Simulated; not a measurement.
A set of 12 reactions (group exchange), with CCSD(T)/CBS values in kJ/mol:

```
                                                                             reaction      ΔE
                          `[GeH3][SiH]1CS1` + `CC#N` → `N#C[SiH]1CS1` + `[CH3][GeH3]`    -4.8
        `[NH2][Al]([F])[SiH3]` + `C#COC(C)O` → `CC(O)O[SiH3]` + `C#[C][Al]([NH2])[F]`  -226.8
                      `[F][AlH][CH2]S` + `BOC(=N)Cl` → `B[O][AlH][CH2]S` + `N=C(F)Cl`    42.9
                         `Cl[CH2][AlH][SeH]` + `BC=C` → `C=CB[SeH]` + `[AlH2][CH2]Cl`    44.4
                                   `OC[O][SnH3]` + `C=C=C` → `C=C=CCO` + `[OH][SnH3]`   -28.3
           `COC1=CC1` + `N#[C][SnH]([F])[F]` → `[CH3][Sn]([F])([F])[C]#N` + `OC1=CC1`   -93.8
`C=C[C](=C)[AlH2]` + `[CH3][GeH]([F])[SiH3]` → `[F][GeH]([AlH2])[SiH3]` + `C=CC(=C)C`     4.9
                          `CBO[SiH2][SiH3]` + `[SnH4]` → `[SiH3][SiH2][SnH3]` + `CBO`    31.2
                  `C=C[C](=C)[AlH2]` + `CCC[TeH]` → `[AlH2][CH2]C[TeH]` + `C=CC(=C)C`     3.3
                        `OC[O][SnH3]` + `CO[SiH](N)F` → `N[SiH](F)[O][SnH3]` + `COCO`   -47.6
                     `CC(=O)[O][GeH3]` + `B[SiH2]O` → `O[SiH2][BH][GeH3]` + `CC(=O)O`    27.4
                              `B[SiH2]C(F)Cl` + `C[SiH3]` → `B[SiH2]C[SiH3]` + `FCCl`   -20.0
```

Calculated with an electronic-structure code (gas phase, PBE0-D4/def2-TZVP geometries, no zero-point term in ΔE). CBS: MP2 limit from def2 TZ/QZ plus the TZ coupled-cluster correction, frozen cores. This one scheme is used for every species. Functionals use def2-TZVPP. def2 core potentials past Kr. For Ge, Se, Sn, Te outer-core shells are correlated without core-valence functions, which leaves a few kJ/mol of doubt a bond. Scalar relativity is left out up to krypton. Each species was taken in one conformer, which may not be the lowest.

(1) Give the mean, mean absolute and largest difference (level minus CCSD(T)/CBS, kJ/mol) for: PBE-D4, PBE0-D4, ωB97X-V, ωB97M-V, B2PLYP, r2SCAN, PBE0, MP2/def2-TZVPP, CCSD/def2-TZVPP, CCSD(T)/def2-TZVPP, HF/def2-QZVPP, SCS-MP2/def2-QZVPP, HF/CBS(def2), CCSD/CBS(def2). (Best estimate.)

The largest T1 diagnostic in the set is 0.015, for `N#[C][SnH]([F])[F]` (customary mark 0.02).

CCSD(T)/CBS is a level of theory with its own doubt, and the functionals carry their triple-zeta basis error, so these figures describe this set and don't rank the functionals.

Results:

(1) Computed: 
```
             level  mean  mean absolute  largest
            PBE-D4   1.5           12.1     49.9
           PBE0-D4   1.4            9.0     37.3
           ωB97X-V   3.8            5.5     18.7
           ωB97M-V   2.0            3.5     -7.7
            B2PLYP   2.2            3.9      8.2
            r2SCAN   1.2            6.1     20.5
              PBE0   1.4            9.3     38.7
    MP2/def2-TZVPP  -0.3            4.0      9.2
   CCSD/def2-TZVPP   1.4            3.0      8.2
CCSD(T)/def2-TZVPP   1.2            3.1      6.2
     HF/def2-QZVPP   5.9           10.3     28.9
SCS-MP2/def2-QZVPP   0.7            4.7    -13.2
      HF/CBS(def2)   5.9           10.4     29.1
    CCSD/CBS(def2)   0.1            1.1     -3.3
```

Wall times of runs on species here (5 to 14 atoms): PBE-D4/def2-TZVPP single point (45 runs), 0.45 to 8.1 s each on 2 to 4 threads; wB97X-V/def2-TZVPP single point (45 runs), 1.1 to 16 s each on 2 to 4 threads; wB97M-V/def2-TZVPP single point (45 runs), 1.4 to 22 s each on 2 to 4 threads; MP2/def2-QZVPP single point (38 runs), 3.2 to 51 s each on 2 to 4 threads, plus one NVIDIA H100 GPU for 2 of the runs; CCSD(T)/def2-QZVPP single point (6 runs), 3.9 s to 1.9 min each on 2 to 4 threads, plus one NVIDIA H100 GPU for 2 of the runs; PBE0-D4/def2-TZVP vibrational analysis (32 runs), 9.5 s to 6.3 min each on 2 to 4 threads, plus one NVIDIA H100 GPU for one of the runs. They ran on various AMD EPYC, Arm Neoverse and Intel Xeon processors (where recorded). Some hosts and some GPUs were shared, so the times are rough. The program was a development build.
